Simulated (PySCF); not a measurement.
Constitutional and geometric isomers with formula CH6O2Si. Gas-phase values, no solvent. One relaxed conformer stands for each flexible species; it need not be the lowest. Strings in code marks are SMILES.

Calculation: PBE-D3(BJ)/def2-TZVP // B3LYP-D3(BJ)/def2-TZVP run with PySCF 2.14.0. All candidates: neutral, multiplicity 1. Delta-SCF ions had no search for a lower state. Excitations are Tamm–Dancoff values on a coarser integration grid. The basis has no diffuse functions, so Rydberg states are missing or too high.

```yaml
HOMO: -5.93 eV
S1 excitation (TDA): 5.15 eV
vertical ionisation energy (Delta-SCF): 9.37 eV
```

Question: Say which member has these values.
A) `OCO[SiH3]` (H–O–C–O torsion -66°, O–C–O–Si torsion -57°)
B) `OC[SiH2]O`
C) `C[SiH](O)O` (O–Si–O–H torsion 118°, O–Si–O–H torsion -51°)
D) `OC(O)[SiH3]` (H–O–C–Si torsion 176°, Si–C–O–H torsion 58°)

Answer: B, `OC[SiH2]O`. The others give `OCO[SiH3]` (H–O–C–O torsion -66°, O–C–O–Si torsion -57°): -6.84 eV, 6.47 eV, 10.06 eV; `OC(O)[SiH3]` (H–O–C–Si torsion 176°, Si–C–O–H torsion 58°): -6.36 eV, 6.14 eV, 9.72 eV; `C[SiH](O)O` (O–Si–O–H torsion 118°, O–Si–O–H torsion -51°): -6.87 eV, 6.87 eV, 10.05 eV
